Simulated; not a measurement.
The gradient vanishes at this geometry of YH2 (point group D∞h).

```xyz
3

Y      0.0000     0.0000     0.0000
H      0.0000     0.0000     2.0541
H      0.0000     0.0000    -2.0541
```
Charge 0, spin multiplicity 2.

Problem. A frequency calculation with PBE-D3(BJ)/def2-TZVP with def2 ECPs, unrestricted follows. What does it show?

Solution. Saddle of order 2, 666i, 666i cm⁻¹. Harmonic wavenumbers (cm⁻¹): 666i, 666i, 1230, 1420. The lowest imaginary mode moves mainly H2, H3. Stepping along it and relaxing lowers the energy by 0.68 eV: the bonds are kept, in a shape that is bent, 113° (that point against this one: H–Y 1.96 against 2.05 Å; H–Y–H angle smaller by 67°), and the point group is then C2v (minimum). The finite-difference Hessian keeps the D3 coordination weights fixed. At the final point <S²> = 0.75. Spin–orbit coupling is left out, which matters for heavy atoms. The multiplicity was held at 2; other spin states were not compared, and one may lie lower.
